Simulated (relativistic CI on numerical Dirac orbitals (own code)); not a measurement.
# Ts⁶⁶⁺: q coefficients and field-shift factors

Calculated at this level of theory: Dirac-Coulomb-Breit CI, separate exchange-only KLI orbitals for each configuration, derivatives by finite differences, unscaled Slater integrals, QED left out (own radial code, finite nucleus).

Configuration list (outside the closed core [Ar] 3d10 4p6 4d10): 4s2 4f5, 4s2 4f4 5s, 4s2 4f3 5s2, 4s 4f4 5s2, 4f5 5s2. Levels of other configurations are missing.

With x = (α/α₀)² − 1 an excitation energy changes as ω = ω₀ + qx; K = 2q/ω₀ is the relative enhancement. Terms are leading LS components, so labels can repeat. The field-shift factor is F = δν/δ⟨r²⟩ for the transition from the lowest level.

Lowest level 4s2 4f5 4G°_5/2.

| Level | ω₀ (cm⁻¹) | q (cm⁻¹) | F (GHz/fm²) |
| --- | --- | --- | --- |
| 4s2 4f5 4G°_7/2 | 391014 | 406200 | 223 |
| 4s2 4f5 6H°_5/2 | 407268 | 405800 | 224 |
| 4s2 4f5 4F°_3/2 | 416698 | 405100 | 225 |
| 4s2 4f5 2L°_15/2 | 439364 | 386700 | 223 |
| 4s2 4f5 4D°_1/2 | 441711 | 407300 | 229 |
| 4s2 4f5 2H°_9/2 | 460352 | 404600 | 231 |
| 4s2 4f5 2I°_11/2 | 473733 | 399400 | 231 |
| 4s2 4f5 2K°_13/2 | 481258 | 398100 | 232 |
| 4s2 4f5 2G°_7/2 | 511704 | 416800 | 241 |
| 4s2 4f5 2H°_9/2 | 541216 | 413400 | 243 |
| 4s2 4f5 2D°_5/2 | 560822 | 408400 | 242 |
| 4s2 4f5 2H°_11/2 | 577855 | 411400 | 247 |
| 4s2 4f5 4P°_3/2 | 586014 | 405200 | 243 |

At this charge energies of transitions that change n are usually good to better than 1 %, and those within a shell (Δn = 0) to a few per cent.

Which transition from the lowest level has the largest |K|?

4s2 4f5 4G°_7/2 at 391014 cm⁻¹, K = 2.08.
